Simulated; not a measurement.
Reactions of `CB(F)C=O`.

Computed with an electronic-structure code on PBE0-D4/def2-TZVP structures; ΔE is electronic, products minus reactants. CBS: MP2 limit from def2 TZ/QZ plus the TZ coupled-cluster correction, frozen cores. This one scheme is used for every species. Functionals use def2-TZVPP. Elements past krypton have def2 core potentials. For I, Na, Se outer-core shells are correlated without core-valence functions, which leaves a few kJ/mol of doubt a bond. Scalar relativity is left out up to krypton. One conformer a species, not always the lowest.

| reaction | CCSD/CBS(def2) (kJ/mol) | PBE0-D4 (kJ/mol) | MP2/CBS(def2) (kJ/mol) | r2SCAN-D4 (kJ/mol) |
| --- | --- | --- | --- | --- |
| `CB(F)C=O` + `O[B-]1(O)OC(C(F)(F)F)=CC(C(F)(F)F)=[O+]1` → `C[B-]1(F)OC(C(F)(F)F)=CC(C(F)(F)F)=[O+]1` + `O=CB(O)O` | -83 | -82 | -84 | -81 |
| `CB(F)C=O` + `[Na][SH]` → `C[S][Na]` + `O=CBF` | 95 | 97 | 93 | 103 |
| `CB(F)C=O` + `BO[SiH3]` → `CB(F)O[SiH3]` + `BC=O` | -12 | -18 | -16 | -27 |
| `CB(F)C=O` + `[OH][Al]([F])[SeH]` → `O=CB(F)F` + `[CH3][Al]([OH])[SeH]` | 37 | 28 | 38 | 32 |
| `CB(F)C=O` + `OC(F)(F)[SiH3]` → `O=CB(F)[SiH3]` + `CC(O)(F)F` | 12 | 11 | 18 | 15 |
| `CB(F)C=O` + `[AlH2][SiH3]` → `CB(F)[SiH2][AlH2]` + `C=O` | 5 | -4 | 3 | -2 |
| `CB(F)C=O` + HI → `CB(F)I` + `C=O` | -81 | -82 | -94 | -83 |
| `CB(F)C=O` + `NCF` → `CB(F)C(N)F` + `C=O` | 1 | 0 | 1 | 0 |

Question: Give the CCSD(T)/CBS values in the same order. (Best estimate.)

Answer: the program gave: -83, 94, -15, 36, 12, 2, -83, 1 kJ/mol.

Largest T1 diagnostic: 0.021, for `BC=O`.

Wall times of runs on species here (2 to 20 atoms): PBE0-D4/def2-TZVPP single point (23 runs), 0.35 to 7 s each on 2 to 11 threads, plus one NVIDIA H100 GPU for 2 of the runs; PBE0-D4/def2-TZVP vibrational analysis (18 runs), 3.6 s to 3.7 min each on 2 to 4 threads. They ran on various AMD EPYC, Arm Neoverse and Intel Xeon processors (where recorded). Some hosts were shared, and the program was a development build.
